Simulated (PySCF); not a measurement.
C₄H₂BrCl. Atoms are numbered in the order given.

```xyz
8

C      0.5679    -3.2796     0.0000
C      0.9246    -2.1140     0.0000
C      1.3863    -0.7820     0.0000
C      0.5922     0.3158     0.0000
Cl     1.2584     1.9033     0.0000
Br    -1.2836     0.2204     0.0000
H      0.2400    -4.3027     0.0000
H      2.4690    -0.6071     0.0000
```
Charge 0, spin multiplicity 1.

Coordinates come from a r2SCAN-D4/def2-SVP optimisation. The structure was generated by enumeration; whether it is a known compound was not checked.

Computed with M06-2X/def2-TZVP (PySCF).

ESP charges are fitted to the potential on shells at 1.4 to 2.0 van der Waals radii. Atomic charges (e):

| atom | ESP fit | IAO | Mulliken | Löwdin | meta-Löwdin |
|---|---|---|---|---|---|
| C1 | -0.42 | -0.21 | -0.08 | -0.06 | -0.18 |
| C2 | -0.02 | -0.03 | -0.07 | -0.12 | -0.04 |
| C3 | 0.15 | -0.18 | -0.28 | -0.21 | -0.14 |
| C4 | -0.25 | -0.09 | 0.08 | -0.73 | -0.03 |
| Cl5 | 0.02 | 0.03 | -0.03 | 0.42 | 0.01 |
| Br6 | 0.08 | 0.08 | -0.01 | 0.39 | 0.04 |
| H7 | 0.33 | 0.21 | 0.22 | 0.13 | 0.18 |
| H8 | 0.12 | 0.19 | 0.17 | 0.17 | 0.16 |

Computed Mayer and Wiberg (Löwdin basis) orders of the bonds:
```
bond    Mayer  Wiberg
------  -----  ------
C1–C2    2.88    2.87
C2–C3    1.27    1.37
C3–C4    1.81    1.93
C4–Cl5   1.13    1.74
C4–Br6   1.15    1.65
C1–H7    0.89    0.92
C3–H8    0.89    0.79
```
